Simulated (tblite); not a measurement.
Calculated harmonic vibrations of the isolated species, GFN2-xTB (tblite), most abundant isotopes, no scaling. This tight-binding method is rough: wavenumbers can miss measured ones by several per cent, in bad cases by 10 to 20. Modes of hydrogen on silicon and sulfur can be 10 to 20 % off. One conformer each. Thermal functions are those of the rigid rotor and harmonic oscillator, without mixing of conformers.

**Question.** Order these by their heat capacity Cp at 298.15 K, highest first (J/(mol K)).
A. `C=CC[SiH2]S`
B. `FC(F)[C@H]1[C@H](O[C@H](O1)F)F`
C. `O1CO[C@@](F)(C(F)(F)F)C1`
D. `F[C@@H]1OC[C@@H](C(F)(F)F)O1`
E. `S[SiH]1OCCO1`

**Answer.** C (142.4), D (139.2), B (137.5), A (124.4), E (114.5).

```json
{"SMILES": "FC(F)(F)[C@@]1(F)COCO1", "atoms": "14", "mass (u)": "160.01", "symmetry number": "1", "modes under 300 cm⁻¹": "5", "ZPE (kJ/mol)": "222.7", "S translation (J/(mol K))": "172.2", "S rotation": "122.1", "S vibration": "100.3", "S": "394.6", "Cp": "142.4"}
{"SMILES": "F[C@@H]1OC[C@@H](C(F)(F)F)O1", "atoms": "14", "mass (u)": "160.01", "symmetry number": "1", "modes under 300 cm⁻¹": "5", "ZPE (kJ/mol)": "224.4", "S translation (J/(mol K))": "172.2", "S rotation": "123.0", "S vibration": "101.8", "S": "397.0", "Cp": "139.2"}
{"SMILES": "FC(F)[C@@H]1O[C@H](F)O[C@@H]1F", "atoms": "14", "mass (u)": "160.01", "symmetry number": "1", "modes under 300 cm⁻¹": "5", "ZPE (kJ/mol)": "225.5", "S translation (J/(mol K))": "172.2", "S rotation": "122.8", "S vibration": "96.5", "S": "391.4", "Cp": "137.5"}
{"SMILES": "C=CC[SiH2]S", "atoms": "13", "mass (u)": "104.01", "symmetry number": "1", "modes under 300 cm⁻¹": "5", "ZPE (kJ/mol)": "248.1", "S translation (J/(mol K))": "166.8", "S rotation": "115.4", "S vibration": "84.7", "S": "366.8", "Cp": "124.4"}
{"SMILES": "S[SiH]1OCCO1", "atoms": "12", "mass (u)": "121.99", "symmetry number": "1", "modes under 300 cm⁻¹": "5", "ZPE (kJ/mol)": "214.0", "S translation (J/(mol K))": "168.8", "S rotation": "115.7", "S vibration": "83.5", "S": "368.0", "Cp": "114.5"}
```

Entropies and Cp are for 298.15 K and 1 bar.

Run times: 5 timed runs behind this (GFN2-xTB harmonic vibrations; inputs of 12 to 14 atoms) needed 0.36 to 0.69 s of wall time each (median 0.66 s), on one thread of Arm Neoverse N1 or Intel Xeon Platinum 8375C. The hosts were shared, so the times are rough.
